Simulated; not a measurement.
Basis sets compared for cis-V(py)2Cl4 (C10H10Cl4N2V). Total charge 0; doublet. Geometry PBE-D4/def2-SVP. The program on 2 threads of AMD EPYC 7R13 on a shared host and a share (18 GiB) of an NVIDIA H100 80GB HBM3; times are rough, and most runs start from earlier orbitals.

```xyz
27

C    -1.664   -0.152    0.517
C    -2.955    0.375    0.389
C    -3.369    1.374    1.281
C    -2.469    1.809    2.263
C    -1.189    1.245    2.308
C     0.946    0.449   -1.405
C     0.997    0.428   -2.804
C     1.612   -0.658   -3.442
C     2.148   -1.683   -2.651
C     2.036   -1.595   -1.258
Cl    3.387   -1.333    1.676
Cl    1.090   -0.490    3.827
Cl    0.285   -2.504    1.252
Cl    1.837    1.640    1.362
N    -0.794    0.278    1.452
N     1.448   -0.545   -0.646
V     1.311   -0.534    1.613
H    -1.310   -0.970   -0.131
H    -3.623   -0.008   -0.396
H    -4.380    1.803    1.214
H    -2.747    2.581    2.995
H    -0.445    1.557    3.055
H     0.514    1.302   -0.859
H     0.567    1.262   -3.377
H     1.679   -0.702   -4.540
H     2.651   -2.552   -3.100
H     2.434   -2.376   -0.596
```

Single mean-field runs in def2-TZVP are fitted with def2-universal-jkfit. Another isomer (doublet) lies 0.05 eV lower at PBE0-D4/def2-TZVP; other spin states weren't run for this one.

Binding counts from free atoms (C triplet, Cl doublet, N quartet, V quartet, H doublet) in the same basis, without a counterpoise term.

```json
{"level": "PBE-D4/def2-SVP", "functions": "321", "energy (Eh)": "-3279.0391", "HOMO (eV)": "-4.69", "LUMO (eV)": "-4.43", "binding per atom (eV)": "–", "wall time": "24 s"}
{"level": "PBE0-D4/def2-SVP", "functions": "321", "energy (Eh)": "-3279.2073", "HOMO (eV)": "-7.18", "LUMO (eV)": "-3.83", "binding per atom (eV)": "4.77", "wall time": "77 s"}
```

Estimate the rows for PBE-D4/def2-TZVP (with forces), PBE0-D4/def2-TZVP.


```tsv
level	functions	energy (Eh)	HOMO (eV)	LUMO (eV)	binding per atom (eV)	wall time
PBE-D4/def2-TZVP (with forces)	625	-3280.3245	-4.86	-4.58	–	17 s
PBE0-D4/def2-TZVP	625	-3280.4802	-7.28	-3.85	–	21 s
```
